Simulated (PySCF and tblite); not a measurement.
The numbers below are computed, except where a source is named.
Molecule: C₇H₉N, numbered as in [CH:1]#[C:2][C:3]1=[CH:4][CH2:5][NH:6][CH2:7][CH2:8]1.

The mean out-of-plane torsion at N6 (0° is planar) is held and the rest relaxed at GFN2-xTB. Energies: B3LYP/pcSseg-1 + D3(BJ), IEF-PCM dimethylsulfoxide. (tblite 0.8, PySCF 2.14.)

Task: Give the DFT energy and dipole along the out-of-plane angle.

Result: 
```csv
out-of-plane angle °,E kcal/mol,dipole D
-42,1.47,0.61
-35,0.00,0.57
-26,1.68,0.98
-14,4.82,1.66
0,5.86,2.03
13,4.15,2.12
26,1.43,2.18
35,0.31,2.30
42,1.90,2.43
```

Task: Where is the lowest sampled point, and what does the planar form cost?

Result: At -35°; the point at 0° lies 5.86 kcal/mol above it.

Cost: the run behind this (17 atoms in its input) took 5.3 min of wall time on one thread of Intel Xeon 6975P-C, with a peak memory of 1 GiB. The host was shared with other jobs.
